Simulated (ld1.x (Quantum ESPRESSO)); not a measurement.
## revPBE TM dataset for chromium (Cr), fully relativistic all-electron reference.

ld1.x (Quantum ESPRESSO) 7.5 input, shortened:

```
&input
   title='Cr', zed=24., rel=2, dft='REVPBE', iswitch=3,
   config='[Ar] 3d5 4s0.75 4p0.25', rel_dist='average'
 /
 &inputp
   pseudotype=2, tm=.true., lloc=2,
   nlcc=.true., new_core_ps=.true.
 /
3
3S  1  0   2.00   0.00  0.80  0.80  0.0
3P  2  1   6.00   0.00  1.15  1.15  0.0
3D  3  2   5.00   0.00  2.25  2.25  0.0
 &test
   configts(1)='3s2 3p6 3d5 4s0.75 4p0.25'
 /
```

Open shells are filled in proportion to 2j + 1 (rel_dist='average').

Occupied shells without a wave of their own: 4p, 4s. They enter only through the test configuration that unscreens the potential, and ld1.x also counts them in the model core charge.

All-electron outer shells of the reference configuration (revPBE, scalar-relativistic, ld1.x):

| shell | level (eV) | outermost node (bohr) | outermost maximum (bohr) |
| --- | --- | --- | --- |
| 2s | -667.59 | 0.09 | 0.24 |
| 2p | -560.97 | – | 0.20 |
| 3s | -74.40 | 0.36 | 0.78 |
| 3p | -45.81 | 0.33 | 0.80 |
| 4s | -4.19 | 1.12 | 2.74 |
| 3d | -3.22 | – | 0.84 |
| 4p | -1.16 | 1.25 | 3.89 |

(1) Estimate the cutoffs (Ry, on a coarse ladder) from which the occupation-weighted sum of valence levels, in a spherical-Bessel basis at the reference potential, stays within 10 and 1 mRy of its value at 400 Ry.

(2) Does the potential have ghost states?

(3) Which valence shell sets the plane-wave cutoff?

Answers

(1) 160 Ry and 300 Ry.

(2) No extra level below or beside the all-electron valence levels (s, p1/2, p3/2, d3/2, d5/2, f tested).

(3) 3s: its level needs 200 Ry to come within 1 mRy, against 140 Ry for 4s.

Its largest configuration-test error is +1079 meV (3s2 3p6 3d2 4s0 4p0), which is poor. 1 of 7 tests not solved or not reliable. Not counted: 3s2 3p6 3d6 4s0 4p0 (solver errors, printed error -2144 eV).

ld1.x takes every shell without a wave as core, so the model core holds the 4p, 4s electrons as well and exchange and correlation see them twice. This cancels in the reference configuration, but the file is broken for other ones, and its errors say nothing about a proper core correction.

Time and hardware: the run behind this took 5.1 s (wall time) on one thread (processor not recorded).
